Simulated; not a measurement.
Basis sets compared for W(OMe)F5 (CH₃F₅OW). Charge 0, multiplicity 1. Geometry r2SCAN-D4/def2-SVP. The program on 2 threads of AMD EPYC 7R13 on a shared host and a share (18 GiB) of an NVIDIA H100 80GB HBM3; times are rough, and most runs start from earlier orbitals.

```xyz
11

W    -0.0660   -1.2243    0.0373
O    -0.0717    0.5763    0.3881
C     0.0744    1.9286    0.0572
H     1.1104    2.1099   -0.2731
H    -0.1479    2.5433    0.9422
H    -0.6243    2.1795   -0.7576
F    -0.0050   -2.9952   -0.5293
F     1.5721   -1.0147   -0.8366
F    -1.6742   -1.5483    0.9138
F    -0.9964   -0.8781   -1.5459
F     0.8285   -1.6770    1.6038
```

In the def2 sets W takes a core potential; there is no spin–orbit coupling. LC-ωPBE has ω = 0.4 bohr⁻¹.

| level | functions | energy (Eh) | HOMO (eV) | LUMO (eV) | wall time |
| --- | --- | --- | --- | --- | --- |
| PBE-D4/def2-SVP | 145 | -680.7168 | -8.58 | -4.37 | 2.3 s |
| PBE-D4/def2-TZVP | 275 | -681.4808 | -8.66 | -4.41 | 2.5 s |
| PBE0-D4/def2-SVP | 145 | -680.6253 | -10.36 | -3.95 | 3.2 s |
| PBE0-D4/def2-TZVP (with forces) | 275 | -681.3923 | -10.34 | -3.86 | 3.9 s |
| LC-ωPBE/def2-TZVP | 275 | -681.6816 | -13.07 | -1.55 | 3.4 s |

Question: Estimate the rows for PBE-D4/def2-TZVPD, PBE0-D4/def2-TZVPD, LC-ωPBE/def2-TZVPD.

Answer: 
```csv
level,functions,energy (Eh),HOMO (eV),LUMO (eV),wall time
PBE-D4/def2-TZVPD,347,-681.4864,-8.67,-4.44,4 s
PBE0-D4/def2-TZVPD,347,-681.3980,-10.33,-3.87,3.7 s
LC-ωPBE/def2-TZVPD,347,-681.6885,-13.06,-1.56,4.2 s
```
